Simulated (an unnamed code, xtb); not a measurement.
One start, two levels: H6NSi2 (charge -1), drawn as [SiH3][N-][SiH3].

```xyz
9

N      0.6931    -0.3024    -0.8446
Si     0.1661    -1.3395     0.5168
Si    -0.0759     1.3001    -0.6267
H      0.5949    -0.7451     1.7924
H     -1.2985    -1.4781     0.5010
H      0.7761    -2.6700     0.3778
H      0.3309     2.1872    -1.7264
H     -1.5400     1.1574    -0.6409
H      0.3533     1.8904     0.6506
```
Charge -1, spin multiplicity 1.

With GFN2-xTB (xtb) the first stationary point (minimum) lies 16.9 kcal/mol below the start; the intended bonds are there; point group C2v.

What does PBE0/def2-TZVPD, restricted (unnamed code) give from the same start?

The same connectivity: the first stationary point (minimum) lies 19.0 kcal/mol below the start; the intended bonds are there; the two SiH3 groups are equivalent.
Bonds (Å): N1–Si2 1.643, N1–Si3 1.643, Si2–H4 1.521, Si2–H5 1.521, Si2–H6 1.513, Si3–H7 1.513, Si3–H8 1.521, Si3–H9 1.521; angles (°): Si2–N1–Si3 142.0, N1–Si2–H4 117.3, N1–Si2–H5 117.3, N1–Si2–H6 113.4, H4–Si2–H5 101.9, H4–Si2–H6 102.4, H5–Si2–H6 102.4, N1–Si3–H7 113.4, N1–Si3–H8 117.3, N1–Si3–H9 117.3, H7–Si3–H8 102.4, H7–Si3–H9 102.4, H8–Si3–H9 101.9.  Bonds are judged by distance (1.2 times the sum of covalent radii, 1.32 for bridging hydrogen, 1.5 where pieces are held stiffly; atoms across a flat four-ring of two O, N, S or halogen bridges, and doubly bridged s-block atoms, are not joined).
